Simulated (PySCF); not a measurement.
The aim was a calculation of C₃H₃ (SMILES C#C[CH2-]), charge -1, singlet, geometry from GFN2-xTB (in this run its highest filled SCF level lies above zero, so its values depend strongly on the basis, on diffuse functions most of all) with PySCF with CCSD/STO-3G.

Input for PySCF:
```python
from pyscf import gto, scf, cc

mol = gto.M(
    atom='''
C    -0.000588   -0.067353    0.131452
C     0.012727    0.421654    1.286929
C    -0.009166   -0.235089   -1.200541
H     0.008172   -0.086694    2.252544
H     0.909339   -0.330062   -1.783745
H    -0.935345   -0.298514   -1.775838
''',
    basis='sto-3g',
    charge=-1,
    spin=0,
    verbose=4,
)

mf = scf.RHF(mol)
mf.max_cycle = 2
mf.kernel()

mycc = cc.CCSD(mf)
mycc.kernel()
print('E(CCSD) = %.10f' % mycc.e_tot)
mf.analyze()
```

Output, abridged:

```
MO #6   energy= -0.317863531656735 occ= 2
MO #7   energy= -0.263086243920484 occ= 2
MO #8   energy= -0.190319663178518 occ= 2
MO #9   energy= -0.048016293079276 occ= 2
MO #10  energy= 0.0525787848116526 occ= 2
MO #11  energy= 0.164909564434796  occ= 2
MO #12  energy= 0.691969899401659  occ= 0
MO #13  energy= 0.724382425128324  occ= 0
MO #14  energy= 0.939779578179124  occ= 0
MO #15  energy= 1.05624132646921   occ= 0
MO #16  energy= 1.12344360685106   occ= 0
MO #17  energy= 1.25866216553571   occ= 0
MO #18  energy= 1.73313593429966   occ= 0
 ** Mulliken pop on meta-lowdin orthogonal AOs  **
 ** Mulliken pop  **
pop of  0 C 1s            1.99989
pop of  0 C 2s            1.09347
pop of  0 C 2px           1.10361
pop of  0 C 2py           0.89351
pop of  0 C 2pz           1.04943
pop of  1 C 1s            1.99983
pop of  1 C 2s            1.22679
pop of  1 C 2px           0.89043
pop of  1 C 2py           1.31351
pop of  1 C 2pz           0.91094
pop of  2 C 1s            1.99980
pop of  2 C 2s            1.00741
pop of  2 C 2px           0.92974
pop of  2 C 2py           1.49881
pop of  2 C 2pz           0.96088
pop of  3 H 1s            1.04938
pop of  4 H 1s            1.03629
pop of  5 H 1s            1.03629
 ** Mulliken atomic charges  **
charge of    0C =     -0.13990
charge of    1C =     -0.34151
charge of    2C =     -0.39664
charge of    3H =     -0.04938
charge of    4H =     -0.03629
charge of    5H =     -0.03629

WARN: System has nonzero charge -1; the dipole moment is origin-dependent.
Location of origin: [0. 0. 0.]

Dipole moment(X, Y, Z, Debye): -0.01594, -0.95638,  0.09673
```

Task: Diagnose this run.

Result: The correlated step ran on an unconverged SCF. The run doesn't converge: `SCF not converged.`. Mend: converge the SCF first.
```diff
 mf = scf.RHF(mol)
-mf.max_cycle = 2
 mf.kernel()
```
The mended run converges to -113.84095 Eh.
